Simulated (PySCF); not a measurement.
Spectrum to structure. Method: TDDFT B3LYP/def2-SVPD, vertical, gas phase, core orbitals frozen in the response in PySCF 2.14.0, density-fitted response routines. Geometries: PBE0-D3(BJ)/def2-SVP, one conformer each. Relativistic effects are left out although some hold elements past zinc.

```tsv
state	λ (nm)	f
S1	331.8	0.0002
S2	275.9	0.0002
S3	216.1	0.0028
S4	213.4	0.068
S5	211.6	0.013
S6	198.5	0.011
S7	193.4	0.0062
S8	189.1	0.021
S9	184.9	0.026
S10	184.8	0.093
```

Triplets computed (Tamm–Dancoff): 3.06, 3.56, 5.21, 5.37 eV.

Question: Which candidate is it?
A. `C(=O)OC/C=N/[H]`
B. `CC(C)=[Se]`
C. `C=C[Se]C`
D. `CO[Se]OC`

Answer: D. Its S1 lies at 3.74 eV; the nearest of the others has S1 at 4.60 eV. S1 is HOMO→LUMO (100%). Löwdin shares by element: HOMO selenium 68%, oxygen 26%; LUMO selenium 62%, oxygen 28%. At the same level the other candidates give, for their lowest levels:
- `CC(C)=[Se]`: 581 nm (f 0.000); 244 nm (f 0.250); 243 nm (f 0.060); 220 nm (f 0.011); 215 nm (f 0.000); T1 1.73 eV; HOMO -5.80, LUMO -2.41 eV
- `C=C[Se]C`: 270 nm (f 0.000); 234 nm (f 0.216); 228 nm (f 0.021); 221 nm (f 0.002); 199 nm (f 0.010); T1 3.78 eV; HOMO -5.87, LUMO -0.21 eV
- `[H]/N=C/COC=O`: 238 nm (f 0.002); 212 nm (f 0.002); 191 nm (f 0.016); 188 nm (f 0.008); 173 nm (f 0.017); T1 4.38 eV; HOMO -7.85, LUMO -1.06 eV

Timing: 4 timed runs behind this (TDDFT B3LYP/def2-SVPD; inputs of 10 to 11 atoms) took 24 to 77 s of wall time each, on one thread of Arm Neoverse V1 or Arm Neoverse V2 (where recorded). Some hosts were shared with other jobs.
